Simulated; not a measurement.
A nudged elastic band was laid between two geometries of Cl2H2Si + H2S (8 atoms, charge 0, multiplicity 1).

Level of theory: RKS BHLYP-D4/def2-SVP.

```json
{
  "movable images": "7",
  "climbing image": "yes",
  "spring": "5.0 eV/Å²",
  "optimiser": "quadratic models (default)",
  "start path": "through a guess of the saddle point",
  "force threshold": "0.05 eV/Å",
  "iteration limit": "60",
  "end points": "relaxed"
}
```

Image 0:

```xyz
8
Properties=species:S:1:pos:R:3
Si -0.170 -0.370 -0.155
H -0.768 -0.257 1.178
Cl 1.824 -0.852 0.021
Cl -0.351 1.420 -1.152
H -0.809 -1.407 -0.977
S 1.281 2.219 2.251
H 1.236 2.693 0.998
H 2.257 1.349 1.955
```

Image 8:

```xyz
8
Properties=species:S:1:pos:R:3
Si 0.619 0.456 -0.597
H -0.580 0.039 3.304
Cl 2.243 -0.389 -1.524
Cl -0.662 1.226 -1.994
H -0.059 -0.607 0.150
S 1.202 2.100 0.614
H 2.088 1.389 1.331
H -0.351 0.581 2.834
```

Problem. Which bonds break or form, and what moves?

Solution. Bonds broken: Si1–H2, S6–H8. Bonds formed: Si1–S6, H2–H8. Cl2H2Si + H2S becomes Cl2H2SSi + H2.

Problem. What energy profile does the band end with?

Solution. It converged. The highest image is number 6 of 0 to 8, 2.56 eV above the first end and 2.70 eV above the last; the last end lies 0.14 eV below the first. The profile has 2 maxima (images 1, 6) with wells between them (image 4): this band takes more than one step, which may be the mechanism or a detour left from its start path. Neighbouring images differ by up to 2.5 eV, so the band resolves the path poorly. A vibrational analysis at the climbing image gives one clearly imaginary mode, 1462i cm⁻¹: a first-order saddle point. The orbitals stay closed-shell, which can raise the energy where a bond breaks towards radicals; this wasn't checked here.

```
image  path coordinate (Å)  energy (eV)  Si1–H2 (Å)  S6–H8 (Å)  Si1–S6 (Å)
    0                 0.00         0.00        1.46       1.34        3.82
    1                 1.70         0.09        1.47       1.34        3.73
    2                 3.40         0.05        1.47       1.34        3.76
    3                 5.11         0.02        1.47       1.34        3.98
    4                 6.80         0.02        1.47       1.34        3.74
    5                 8.50         0.09        1.47       1.34        3.68
    6                10.19         2.56        1.70       1.68        2.44
    7                11.63         0.22        2.77       2.45        2.14
    8                13.07        -0.14        4.10       3.11        2.12
```

Problem. What is the geometry of the highest image?

Solution. 
```xyz
8
Properties=species:S:1:pos:R:3
Si 0.287 0.170 0.016
H -0.293 0.134 1.616
Cl 2.159 -0.476 -0.603
Cl -0.901 1.348 -1.184
H -0.410 -1.126 -0.087
S 1.202 2.172 1.059
H 2.274 1.580 1.611
H 0.182 0.992 1.691
```

The run took 11 min on 2 threads of Arm Neoverse V1 (shared host), peak memory 0.22 GiB.
